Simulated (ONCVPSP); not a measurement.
# curium (Cm): excitation energies, all-electron against ONCV

* Element: Cm
* Generator: ONCVPSP 4.0.1
* Type: optimised norm-conserving Vanderbilt (ONCV)
* Functional: LDA (Perdew-Zunger)
* Relativity: scalar-relativistic
* Frozen core: [Xe] 4f14 5d10
* Valence charge: 18
* Reference configuration: 5f7 6s2 6p6 6d1 7s2
* Partial waves: 6s+7s: rc 2.55 bohr, ncon 4, nbas 7, qcut 4 1/bohr, 3 projectors, debl 3.6 Ha; 6p: rc 1.75 bohr, ncon 5, nbas 10, qcut 4.1 1/bohr, 2 projectors, debl 0.6 Ha; 6d: rc 2.95 bohr, ncon 3, nbas 6, qcut 3.5 1/bohr, 1 projector; 5f: rc 1.15 bohr, ncon 3, nbas 6, qcut 8.3 1/bohr, 2 projectors, debl 3.2 Ha
* Local potential: polynomial inside 0.90 bohr (lpopt 5, dvloc0 3 Ha)
* Core correction: Teter function fitted to the true core (icmod 2), fcfact 0.15

In the p channel the program set the typed energies aside and used -0.959, 0.250 Ha.

Energies are relative to the spin-unpolarised reference configuration 5f7 6s2 6p6 6d1 7s2; without spin polarisation the order of configurations can differ from experiment. Not all tests gave a result: 1 of 4 tests not solved or not reliable.

```tsv
valence configuration	charge	ΔE all-electron (eV)	error AE − PS (meV)
5f7 6s2 6p6 6d1 7s1	+1	7.386	-5.6
5f7 6s2 6p6 6d1 7s0	+2	20.533	-19
5f7 6s2 6p6 6d0 7s2 7p1	0	1.456	-1.6
```

Note: ghosts flagged at negative energy: s at -237.3 eV, p at -151.6 eV, d at -74.8 eV, f at -2213.4 eV; no localised positive-energy state flagged. A true bound ghost makes a file unfit for plane-wave use.

The ONCVPSP run behind this took 7.8 s (wall time) on one thread (processor not recorded).
